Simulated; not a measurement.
Gas-phase electronic energies from the program, PBE0-D4/def2-TZVP geometries. CCSD(T)/CBS is the MP2 limit (def2-TZVPP, def2-QZVPP) plus CCSD(T) − MP2 in def2-TZVPP, frozen cores. Functionals use def2-TZVPP. B3LYP here is the variant with VWN-RPA as its local correlation; programs differ in this. For Se outer-core shells are correlated without core-valence functions, which leaves a few kJ/mol of doubt a bond. Scalar relativity is left out up to krypton. One conformer a species, not always the lowest.

Reaction (ligand exchange at the Si–N bond): `CN[SiH](F)OC` + `C[SeH]` → `CO[SiH](F)[Se]C` + CH₃NH₂

```json
{"level": "PBE-D4", "ΔE (kcal/mol)": "1.0", "difference from CCSD(T)/CBS": "-1.8"}
{"level": "r2SCAN-D4", "ΔE (kcal/mol)": "2.8", "difference from CCSD(T)/CBS": "0.0"}
{"level": "B3LYP-D4", "ΔE (kcal/mol)": "3.7", "difference from CCSD(T)/CBS": "0.9"}
{"level": "ωB97M-V", "ΔE (kcal/mol)": "3.9", "difference from CCSD(T)/CBS": "1.1"}
{"level": "r2SCAN", "ΔE (kcal/mol)": "2.8", "difference from CCSD(T)/CBS": "0.0"}
{"level": "PBE0", "ΔE (kcal/mol)": "2.1", "difference from CCSD(T)/CBS": "-0.7"}
{"level": "SCS-MP2/def2-TZVPP", "ΔE (kcal/mol)": "4.1", "difference from CCSD(T)/CBS": "1.3"}
{"level": "CCSD/def2-TZVPP", "ΔE (kcal/mol)": "4.7", "difference from CCSD(T)/CBS": "1.9"}
{"level": "CCSD(T)/def2-TZVPP", "ΔE (kcal/mol)": "4.1", "difference from CCSD(T)/CBS": "1.3"}
{"level": "HF/def2-QZVPP", "ΔE (kcal/mol)": "6.2", "difference from CCSD(T)/CBS": "3.4"}
{"level": "CCSD(T)/CBS", "ΔE (kcal/mol)": "2.8", "difference from CCSD(T)/CBS": "0"}
```

Largest T1 diagnostic among the species: 0.011.

In def2-TZVPP, CCSD(T) changes the Hartree–Fock value by −2.0 kcal/mol (the triples alone add −0.6 kcal/mol) and MP2 changes it by −2.9 kcal/mol. From PBE to PBE0 (25 % exact exchange), in def2-TZVPP and without D4, ΔE moves by +0.9 kcal/mol.

CCSD(T)/CBS has its own doubt, a few kJ/mol and more with outer-core shells, so smaller differences from it don't rank the levels.

Wall times of runs on species here (6 to 14 atoms): PBE0-D4/def2-TZVPP single point (4 runs), 1.1 to 2.4 s each on 2 threads, plus one NVIDIA H100 GPU for 2 of the runs; r2SCAN-D4/def2-TZVPP single point (4 runs), 2.1 to 3.5 s each on 2 threads, plus one NVIDIA H100 GPU for 2 of the runs; MP2/def2-QZVPP single point (4 runs), 3.7 to 9.5 s each on 2 threads, plus one NVIDIA H100 GPU for 2 of the runs; PBE0-D4/def2-TZVP vibrational analysis (2 runs), 25 to 43 s each on 2 threads. The processor was AMD EPYC 7R13 (where recorded). Some hosts and some GPUs were shared, so the times are rough. The program was a development build.
